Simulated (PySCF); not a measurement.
A PySCF script (with the pyscf-properties extension) for the NMR shieldings of `C=C[O][Ge@H]([CH3])[CH2]Cl`, C$_{4}$H$_{9}$ClGeO, on a GFN2-xTB geometry:

```python
import basis_set_exchange as bse
import numpy as np
from pyscf import gto, dft
from pyscf.prop import nmr

atoms = """
C     2.500727   -0.876239   -0.212975
C     1.721066   -0.263533   -1.085126
O     0.529794    0.321900   -0.845867
Ge   -0.402675    0.411345    0.672778
C    -1.125502   -1.387929    1.104959
C    -1.778112    1.734969    0.106164
Cl   -1.070652    3.353282    0.282287
H     3.438515   -1.303783   -0.513409
H     2.222955   -0.953501    0.827020
H     1.996289   -0.174392   -2.131215
H     0.482719    1.017956    1.745585
H    -1.631113   -1.790193    0.230380
H    -1.836598   -1.332629    1.922639
H    -0.329315   -2.071655    1.383060
H    -2.044505    1.611137   -0.941150
H    -2.681193    1.712209    0.710942
"""
names = dict.fromkeys(["C", "O", "Ge", "Cl", "H"], "pcSseg-1")
basis = {el: gto.basis.parse(bse.get_basis(n, elements=[el], fmt="nwchem")) for el, n in names.items()}
mol = gto.M(atom=atoms, basis=basis, charge=0, verbose=0)
mf = dft.RKS(mol, xc="PBE0")
mf.grids.level = 2
mf.grids.alignment = dft.numint.BLKSIZE   # the property module wants whole blocks of grid points
mf.conv_tol = 1e-9
mf.kernel()

calc = nmr.RKS(mf)   # GIAO
C = mf.mo_coeff
Co = C[:, mf.mo_occ > 0]
resp = mf.gen_response(singlet=True, hermi=2)
def vind(x):   # induced exchange potential for any number of trial vectors
    d = np.einsum("pi,xij,qj->xpq", C, 2 * x.reshape(-1, C.shape[1], Co.shape[1]), Co, optimize=True)
    return np.einsum("xpq,pi,qj->xij", resp(d - d.transpose(0, 2, 1)), C, Co, optimize=True).ravel()
mo1, _ = nmr.rhf.solve_mo1(calc, with_cphf=vind)
sigma = calc.kernel(mo1)
for i, s in enumerate(sigma):   # ppm
    print("%2d %-2s %9.2f" % (i, mol.atom_pure_symbol(i), np.trace(s) / 3))
```

Problem. What does it print?

Solution. 
```
 0 C      96.14
 1 C      25.99
 2 O     207.86
 3 Ge   1284.53
 4 C     186.35
 5 C     151.50
 6 Cl    913.15
 7 H      27.52
 8 H      27.67
 9 H      24.80
10 H      26.05
11 H      31.24
12 H      31.44
13 H      30.67
14 H      28.36
15 H      28.71
```

These numbers come from an equivalent density-fitted implementation of the same equations, which agrees with the script to about 0.01 ppm for H and up to a few tenths of a ppm for heavy atoms, so last digits may differ.

Relativistic effects, spin–orbit coupling among them, are left out; they matter for Ge and for the light atoms bonded to it.

Size and cost of the density-fitted run: 195 basis functions, 34 s wall time on 1 thread of an Arm Neoverse V2, shared host; peak memory 1 GiB.
